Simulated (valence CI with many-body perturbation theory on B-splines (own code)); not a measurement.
Energy levels of No LXXXIX

Computed by valence CI with perturbative core correlation (CI+MBPT): four valence electrons over a frozen Dirac-Fock core [Ne], radial functions for each j: 11 s, 11 p, 10 d, 8 f, 5 g, 2 h, with the one-electron correlation potential Σ1, the two-electron term Σ2, the three-electron term Σ3, Breit, model QED; selected CI, second order for the rest, scaled by the run's own slope (own B-spline code, finite nucleus).

No measured spectrum was set against this ion. As an estimate, large intervals hold to a few tenths of a per cent, small ones and those within an open d or f shell to about a per cent. Among the levels kept, up to 640 cm⁻¹ of a level comes from second order outside the variational space, and about a tenth of that is noise between levels of different J, which matters for small intervals.

Levels 136 to 167 of 167, with energies above the lowest level, (3s^2 3p1/2^2) J=0. "Leading %" is the weight of the configuration and term that name the level; weights of strongly mixed levels are sums over their largest components and can fall short. In the jj column 3d3/2^4 stands for four electrons in 3d with j = 3/2.

```csv
No.,Configuration,Term,J,E (eV),Leading %,g,Leading jj
136,3p3 3d,5D°,0,6275.4,47,,3p1/2 3p3/2^2 3d3/2 (85 %)
137,3p3 3d,3F°,3,6282.3,32,1.032,3p1/2 3p3/2^2 3d3/2 (92 %)
138,3p3 3d,3G°,4,6283.3,41,1.038,3p1/2 3p3/2^2 3d3/2 (81 %)
139,3s 3p2 3d,5F,5,6292.8,64,1.302,3s 3p3/2^2 3d5/2 (100 %)
140,3s 3p2 3d,3F,4,6298.2,50,1.308,3s 3p3/2^2 3d5/2 (100 %)
141,3s 3p 3d2,5D°,1,6301.8,26,1.133,3s 3p3/2 3d3/2^2 (69 %)
142,3p3 3d,5D°,2,6301.9,18,1.163,3s 3p3/2 3d3/2^2 (52 %)
143,3s 3p 3d2,5F°,3,6311.0,13,1.133,3s 3p3/2 3d3/2^2 (56 %)
144,3p3 3d,3F°,2,6315.0,61,0.791,3p1/2 3p3/2^2 3d3/2 (87 %)
145,3s 3p 3d2,5D°,0,6324.3,63,,3s 3p3/2 3d3/2^2 (85 %)
146,3s 3p2 3d,3P,0,6333.7,70,,3s 3p3/2^2 3d5/2 (98 %)
147,3s 3p 3d2,5G°,3,6336.3,13,1.045,3s 3p3/2 3d3/2^2 (64 %)
148,3s 3p 3d2,3F°,4,6340.8,24,1.120,3s 3p3/2 3d3/2^2 (81 %)
149,3p3 3d,3P°,1,6343.3,16,1.090,3p1/2 3p3/2^2 3d3/2 (64 %)
150,3s 3p2 3d,3P,1,6343.5,44,1.470,3s 3p3/2^2 3d5/2 (99 %)
151,3s 3p 3d2,5F°,2,6345.2,13,1.180,3s 3p3/2 3d3/2^2 (63 %)
152,3s 3p2 3d,3D,3,6345.2,41,1.227,3s 3p3/2^2 3d5/2 (99 %)
153,3p3 3d,3D°,1,6358.4,18,1.078,3p1/2 3p3/2^2 3d3/2 (67 %)
154,3s 3p2 3d,3P,2,6369.7,34,1.313,3s 3p3/2^2 3d5/2 (99 %)
155,3s 3p2 3d,3D,3,6370.6,73,1.283,3s 3p3/2^2 3d5/2 (99 %)
156,3s 3p2 3d,3F,4,6377.3,60,1.163,3s 3p3/2^2 3d5/2 (99 %)
157,3s 3p 3d2,3P°,2,6379.7,23,1.407,3s 3p3/2 3d3/2^2 (67 %)
158,3s 3p2 3d,3D,3,6390.3,50,1.249,3s 3p3/2^2 3d5/2 (99 %)
159,3s 3p2 3d,1D,2,6393.5,45,1.064,3s 3p3/2^2 3d5/2 (99 %)
160,3s 3p 3d2,3D°,1,6396.2,23,0.828,3s 3p3/2 3d3/2^2 (75 %)
161,3s 3p 3d2,3F°,2,6396.4,34,0.901,3s 3p3/2 3d3/2^2 (82 %)
162,3s 3p 3d2,3G°,3,6404.6,30,0.984,3s 3p3/2 3d3/2^2 (72 %)
163,3s 3p2 3d,1P,1,6411.7,36,1.031,3s 3p3/2^2 3d5/2 (99 %)
164,3s 3p2 3d,1D,2,6429.2,33,1.112,3s 3p3/2^2 3d5/2 (98 %)
165,3s 3p 3d2,1P°,1,6446.0,16,1.051,3s 3p3/2 3d3/2^2 (75 %)
166,3p2 3d2,3F,2,6588.7,24,0.794,3p1/2 3p3/2 3d3/2^2 (95 %)
167,3p2 3d2,5F,1,6597.5,50,0.327,3p1/2 3p3/2 3d3/2^2 (98 %)
```

Run time: the calculation behind this took 73 s on one thread of Intel Xeon 6975P-C (Granite Rapids). The host was shared with other jobs.
